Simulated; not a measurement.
Results of a calculation; reference values are marked as such.
Ra7+, configuration [Xe] 4f14 5d10 6s1 6p2 (not the ground configuration).

Level of theory: non-relativistic Kohn-Sham, PBE, spin-polarised, spherical densities, point nucleus; open shells are filled with parallel spins first (spin-orbit coupling, left out, can overturn this in heavy ions); relativity is left out, which matters for an element this heavy (a radial shooting solver on a logarithmic mesh with Libxc functionals).

Energy parts (hartree):
part                       energy
total                 -23087.1683
kinetic                23082.4683
electron-nucleus      -54570.9807
Hartree                 8804.0794
exchange-correlation    -402.7353

Orbitals (lengths in bohr, moments of r in powers of bohr; <r^-3> diverges for s and p1/2):
[
 {"orbital": "1s up", "occ.": "1", "eigenvalue (hartree)": "-3367.804", "<r^-3>": "-", "<r^4>": "3.923e-07", "<r>": "0.01719"},
 {"orbital": "1s down", "occ.": "1", "eigenvalue (hartree)": "-3367.799", "<r^-3>": "-", "<r^4>": "3.923e-07", "<r>": "0.01719"},
 {"orbital": "2s up", "occ.": "1", "eigenvalue (hartree)": "-580.3160", "<r^-3>": "-", "<r^4>": "0.00006189", "<r>": "0.07207"},
 {"orbital": "2s down", "occ.": "1", "eigenvalue (hartree)": "-580.3137", "<r^-3>": "-", "<r^4>": "0.00006189", "<r>": "0.07207"},
 {"orbital": "2p up", "occ.": "3", "eigenvalue (hartree)": "-560.5763", "<r^-3>": "24480", "<r^4>": "0.00003847", "<r>": "0.06081"},
 {"orbital": "2p down", "occ.": "3", "eigenvalue (hartree)": "-560.5729", "<r^-3>": "24480", "<r^4>": "0.00003847", "<r>": "0.06081"},
 {"orbital": "3s up", "occ.": "1", "eigenvalue (hartree)": "-145.6187", "<r^-3>": "-", "<r^4>": "0.002023", "<r>": "0.1801"},
 {"orbital": "3s down", "occ.": "1", "eigenvalue (hartree)": "-145.6158", "<r^-3>": "-", "<r^4>": "0.002023", "<r>": "0.1801"},
 {"orbital": "3p up", "occ.": "3", "eigenvalue (hartree)": "-136.0686", "<r^-3>": "5479", "<r^4>": "0.001764", "<r>": "0.1710"},
 {"orbital": "3p down", "occ.": "3", "eigenvalue (hartree)": "-136.0653", "<r^-3>": "5479", "<r^4>": "0.001764", "<r>": "0.1710"},
 {"orbital": "3d up", "occ.": "5", "eigenvalue (hartree)": "-118.2339", "<r^-3>": "991.2", "<r^4>": "0.001140", "<r>": "0.1485"},
 {"orbital": "3d down", "occ.": "5", "eigenvalue (hartree)": "-118.2308", "<r^-3>": "991.2", "<r^4>": "0.001139", "<r>": "0.1485"},
 {"orbital": "4s up", "occ.": "1", "eigenvalue (hartree)": "-37.48600", "<r^-3>": "-", "<r^4>": "0.04076", "<r>": "0.3880"},
 {"orbital": "4s down", "occ.": "1", "eigenvalue (hartree)": "-37.48065", "<r^-3>": "-", "<r^4>": "0.04075", "<r>": "0.3879"},
 {"orbital": "4p up", "occ.": "3", "eigenvalue (hartree)": "-33.16138", "<r^-3>": "1377", "<r^4>": "0.04248", "<r>": "0.3885"},
 {"orbital": "4p down", "occ.": "3", "eigenvalue (hartree)": "-33.15568", "<r^-3>": "1377", "<r^4>": "0.04246", "<r>": "0.3884"},
 {"orbital": "4d up", "occ.": "5", "eigenvalue (hartree)": "-25.12712", "<r^-3>": "226.3", "<r^4>": "0.04574", "<r>": "0.3872"},
 {"orbital": "4d down", "occ.": "5", "eigenvalue (hartree)": "-25.12119", "<r^-3>": "226.3", "<r^4>": "0.04572", "<r>": "0.3872"},
 {"orbital": "4f up", "occ.": "7", "eigenvalue (hartree)": "-14.08146", "<r^-3>": "55.96", "<r^4>": "0.05215", "<r>": "0.3803"},
 {"orbital": "4f down", "occ.": "7", "eigenvalue (hartree)": "-14.07536", "<r^-3>": "55.98", "<r^4>": "0.05208", "<r>": "0.3802"},
 {"orbital": "5s up", "occ.": "1", "eigenvalue (hartree)": "-10.01346", "<r^-3>": "-", "<r^4>": "0.7837", "<r>": "0.8185"},
 {"orbital": "5s down", "occ.": "1", "eigenvalue (hartree)": "-9.99723", "<r^-3>": "-", "<r^4>": "0.7778", "<r>": "0.8176"},
 {"orbital": "5p up", "occ.": "3", "eigenvalue (hartree)": "-8.41189", "<r^-3>": "305.7", "<r^4>": "0.9772", "<r>": "0.8592"},
 {"orbital": "5p down", "occ.": "3", "eigenvalue (hartree)": "-8.39362", "<r^-3>": "306.5", "<r^4>": "0.9648", "<r>": "0.8575"},
 {"orbital": "5d up", "occ.": "5", "eigenvalue (hartree)": "-5.66043", "<r^-3>": "40.48", "<r^4>": "1.725", "<r>": "0.9731"},
 {"orbital": "5d down", "occ.": "5", "eigenvalue (hartree)": "-5.63197", "<r^-3>": "40.93", "<r^4>": "1.669", "<r>": "0.9671"},
 {"orbital": "6s up", "occ.": "1", "eigenvalue (hartree)": "-3.62937", "<r^-3>": "-", "<r^4>": "14.12", "<r>": "1.707"},
 {"orbital": "6s down", "occ.": "0", "eigenvalue (hartree)": "-3.50584", "<r^-3>": "-", "<r^4>": "13.92", "<r>": "1.698"},
 {"orbital": "6p up", "occ.": "2", "eigenvalue (hartree)": "-3.12330", "<r^-3>": "66.87", "<r^4>": "19.41", "<r>": "1.844"},
 {"orbital": "6p down", "occ.": "0", "eigenvalue (hartree)": "-2.99517", "<r^-3>": "67.73", "<r^4>": "19.26", "<r>": "1.838"}
]

The highest occupied level is 6p up at -84.989 eV. The configuration is held as typed, so some empty levels lie below it. Spin moment in Bohr magnetons: 3. Virial ratio -V/T = 2.00020.

Timing: the run behind this needed 0.18 s (wall time) on one thread (processor not recorded).
